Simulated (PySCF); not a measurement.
This PySCF input asks for the NMR shieldings of `[SiH3]NC[SiH2]N([SiH3])[SiH2]Cl`, CH13ClN2Si4; the geometry comes from GFN2-xTB.

```python
import basis_set_exchange as bse
import numpy as np
from pyscf import gto, dft
from pyscf.prop import nmr

atoms = """
Si    3.078940   -0.754251   -0.001863
N     1.449887   -0.282598    0.242712
C     1.051246    0.847069    1.060207
Si   -0.457393    1.721645    0.280007
N    -1.576603    0.517169   -0.330019
Si   -1.434875   -0.066463   -1.975742
Si   -2.544951   -0.368156    0.799049
Cl   -1.498607   -1.899891    1.577372
H     3.760964    0.424301   -0.546928
H     3.809696   -1.181205    1.204518
H     2.999633   -1.859427   -0.953979
H     0.739425   -0.997505    0.239498
H     1.896291    1.533497    1.118674
H     0.839515    0.528359    2.090563
H    -1.177923    2.510323    1.285364
H    -0.068587    2.544127   -0.861859
H    -0.925021    1.039160   -2.777744
H    -0.556895   -1.236935   -2.048821
H    -2.790188   -0.434906   -2.391914
H    -3.689298   -0.932294    0.097650
H    -2.914176    0.519627    1.892783
"""
names = dict.fromkeys(["Si", "N", "C", "Cl", "H"], "pcSseg-1")
basis = {el: gto.basis.parse(bse.get_basis(n, elements=[el], fmt="nwchem")) for el, n in names.items()}
mol = gto.M(atom=atoms, basis=basis, charge=0, verbose=0)
mf = dft.RKS(mol, xc="PBE0")
mf.grids.level = 2
mf.grids.alignment = dft.numint.BLKSIZE   # the property module wants whole blocks of grid points
mf.conv_tol = 1e-9
mf.kernel()

calc = nmr.RKS(mf)   # GIAO
C = mf.mo_coeff
Co = C[:, mf.mo_occ > 0]
resp = mf.gen_response(singlet=True, hermi=2)
def vind(x):   # induced exchange potential for any number of trial vectors
    d = np.einsum("pi,xij,qj->xpq", C, 2 * x.reshape(-1, C.shape[1], Co.shape[1]), Co, optimize=True)
    return np.einsum("xpq,pi,qj->xij", resp(d - d.transpose(0, 2, 1)), C, Co, optimize=True).ravel()
mo1, _ = nmr.rhf.solve_mo1(calc, with_cphf=vind)
sigma = calc.kernel(mo1)
for i, s in enumerate(sigma):   # ppm
    print("%2d %-2s %9.2f" % (i, mol.atom_pure_symbol(i), np.trace(s) / 3))
```

**Question.** Give the expected output.

**Answer.** 
```
 0 Si    404.52
 1 N     258.71
 2 C     151.69
 3 Si    368.63
 4 N     234.30
 5 Si    389.67
 6 Si    365.56
 7 Cl    915.33
 8 H      27.16
 9 H      26.96
10 H      27.03
11 H      31.54
12 H      29.50
13 H      28.65
14 H      26.75
15 H      26.92
16 H      26.83
17 H      26.60
18 H      26.77
19 H      26.26
20 H      26.28
```

These numbers come from an equivalent density-fitted implementation of the same equations, which agrees with the script to about 0.01 ppm for H and up to a few tenths of a ppm for heavy atoms, so last digits may differ.

Size and cost of the density-fitted run: 236 basis functions, 77 s wall time on 1 thread of an Arm Neoverse V1, shared host; peak memory 1.1 GiB.
